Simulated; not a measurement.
Input (B3LYP/def2-TZVPD):

Input:
```yaml
crystal:
  periodic: [false, false, false]
  atoms:
    - {symbol: C, position_ang: [-1.55162713, 0.06572842, -0.02812735]}
    - {symbol: C, position_ang: [-0.14645264, -0.39478788, -0.11343163]}
    - {symbol: C, position_ang: [1.07690063, 0.18868366, -0.61610607]}
    - {symbol: O, position_ang: [0.81209283, -0.06544141, 0.80900177]}
    - {symbol: H, position_ang: [-2.05276293, -0.39294038, 0.82583086]}
    - {symbol: H, position_ang: [-2.09595804, -0.20250533, -0.93357936]}
    - {symbol: H, position_ang: [-1.59930526, 1.15659823, 0.09645479]}
    - {symbol: H, position_ang: [1.13582617, 1.24653217, -0.86063746]}
    - {symbol: H, position_ang: [1.84253237, -0.44189869, -1.05409270]}
basis:
  gaussian:
    orbitals: def2-TZVPD
hamiltonian:
  xc: {name: B3LYP}
magnetization: {spin_polarized: true, initial_magnetization: 1}
output: {forces: true}
```

Output:

```
Functional definition: B3LYP
integrals: 0.08 GiB planned
961 factors; their error is unknown
mean field: 1.13 GiB planned
mean field evaluation 1: about -5231.9006 eV, gradient 3.9e1 eV
mean field evaluation 2: about -5229.2030 eV, gradient 4.6e1 eV
mean field evaluation 4: about -5238.7383 eV, gradient 3.7e0 eV
mean field evaluation 8: about -5238.7858 eV, gradient 8.3e-2 eV
mean field evaluation 16: about -5238.7653 eV, gradient 1.4e-4 eV
mean field -5238.76530309 eV, -192.5210739261 hartree, gradient 4.2e-5 eV, S^2 0.753196; 0 other end points of the search recorded, 0 dependent functions left out
the calculation of the forces begins
reference -5238.76557708 eV, -192.5210839947 hartree; 16, 15 occupied and 180, 181 virtual orbitals, 961 factors
Total energy: -5238.76557708 eV, -192.5210839947 hartree
Atom 0 at    -1.551627     0.065728    -0.028127 Å, force    -0.016929    -0.011701    -0.000284 eV/Å
Atom 1 at    -0.146453    -0.394788    -0.113432 Å, force    -0.010413     0.025641     0.004254 eV/Å
Atom 2 at     1.076901     0.188684    -0.616106 Å, force     0.019144    -0.004865    -0.028120 eV/Å
Atom 3 at     0.812093    -0.065441     0.809002 Å, force     0.018281    -0.009342     0.017903 eV/Å
Atom 4 at    -2.052763    -0.392940     0.825831 Å, force    -0.007943    -0.002756     0.002604 eV/Å
Atom 5 at    -2.095958    -0.202505    -0.933579 Å, force    -0.008705    -0.002103    -0.002722 eV/Å
Atom 6 at    -1.599305     1.156598     0.096455 Å, force    -0.005810     0.003431     0.000433 eV/Å
Atom 7 at     1.135826     1.246532    -0.860637 Å, force     0.005145     0.003505     0.001503 eV/Å
Atom 8 at     1.842532    -0.441899    -1.054093 Å, force     0.007230    -0.001810     0.004429 eV/Å
Dipole moment:    -0.143856     0.151620    -0.317919 e Å
```

It need not be the lowest isomer of its formula.
